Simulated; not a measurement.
All-electron atom: Ac II in [Rn] 7s1 6f1 (not the ground configuration). Calculated with a radial shooting solver on a logarithmic mesh with Libxc functionals: scalar-relativistic Kohn-Sham, PBE, spin-polarised, spherical densities, finite nucleus; open shells are filled with parallel spins first (spin-orbit coupling, left out, can overturn this in heavy ions); Fermi nuclear charge, rms radius 5.6697 fm.

Normalised radial functions P(r) = r R(r), r in bohr:

```
   r/bohr * 6p down, o 7s up, + 6f up (the largest magnitude, 0.856, reaches the edge; | marks zero, & curves that meet)
 0.003697                             &o
 0.006169                             +*o
  0.01029                             +o*
  0.01718                             &   *
  0.02866                           o +    *
  0.04782                           o +  *
   0.0798                         *   + o
   0.1332                       *     |+ o
   0.2222                         o   | +   *
   0.3707                             o+  *
   0.6186               *           + |     o
    1.032                     o  +    |    *
    1.722                         o+  |                          *
    2.874                             | +          *   o
    4.796                             |*       +    o
    8.002                             * o         +
    13.35                             &    +
    22.28                             &
```

6p down: eigenvalue -30.029 eV, 4 radial nodes at r = 0.0622, 0.177, 0.411, 0.950 bohr, <r> = 1.94 bohr, 90 % of the charge inside 2.78 bohr. 7s up: eigenvalue -11.564 eV, 6 radial nodes at r = 0.0163, 0.0666, 0.171, 0.377, 0.811, 1.88 bohr, <r> = 3.77 bohr, 90 % of the charge inside 5.35 bohr. 6f up: eigenvalue -2.606 eV, 2 radial nodes at r = 0.471, 2.47 bohr, <r> = 8.21 bohr, 90 % of the charge inside 11.9 bohr.

The run behind this took 0.44 s of wall time on one thread (processor not recorded).
